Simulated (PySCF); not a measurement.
Intended: ClI, triplet, at a GFN2-xTB geometry (a higher spin typed on purpose: for a closed-shell molecule this is an excited state) (core potentials on I), SCAN/def2-SV(P) run with PySCF.

The PySCF input:
```python
from pyscf import gto, scf, dft

mol = gto.Mole()
mol.atom = '''
    Cl   -0.000000   -0.000000   -2.117964
    I     0.000000    0.000000    0.679347
'''
mol.basis = 'def2-sv(p)'
mol.ecp = {'I': 'def2-sv(p)'}
mol.charge = 1
mol.spin = 2
mol.verbose = 4
mol.build()

mf = dft.UKS(mol)
mf.xc = 'scan'
mf.kernel()
```

What the program printed (banner, timings and long lists left out):

```
Traceback (most recent call last):
  File "input.py", line 13, in <module>
  File "site-packages/pyscf/gto/mole.py", line 2604, in build
  File "site-packages/pyscf/gto/mole.py", line 2392, in nelec
RuntimeError: Electron number 41 and spin 2 are not consistent
Note mol.spin = 2S = Nalpha - Nbeta, not 2S+1
```

**Question.** Why isn't this the intended calculation, and what should change?

**Answer.** The charge was typed as 1. The program stops before any SCF cycle: `RuntimeError: Electron number 41 and spin 2 are not consistent`. Mend: charge=0.
```diff
 mol.ecp = {'I': 'def2-sv(p)'}
-mol.charge = 1
+mol.charge = 0
 mol.spin = 2
```
The mended run converges to -757.82962 Eh.
